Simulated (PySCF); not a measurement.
ClPb, charge +1, singlet, geometry from GFN2-xTB (such geometries of metal compounds can be far from the true shape) (core potentials on Pb).

Input for PySCF:
```python
from pyscf import gto, scf, dft

mol = gto.Mole()
mol.atom = '''
    Pb   -0.00000000   -0.00000000   -0.40772011
    Cl    0.00000000    0.00000000    1.96664995
'''
mol.basis = 'def2-svp'
mol.ecp = {'Pb': 'def2-svp'}
mol.charge = 1
mol.verbose = 4
mol.build()

mf = dft.RKS(mol)
mf.xc = 'm06'
mf.kernel()
mf.analyze()
```

Task: What HOMO energy does PySCF with M06/def2-SVP give?

Result: -14.43 eV

Task: Predict the HOMO-LUMO gap from M06/def2-SVP.

Result: 5.49 eV

Task: Predict the total energy from M06/def2-SVP.

Result: -652.7361 Eh

Task: What nuclear repulsion energy does M06/def2-SVP give?

Result: 83.3536 Eh

Task: What is the computed number of basis functions (M06/def2-SVP)?

Result: 44
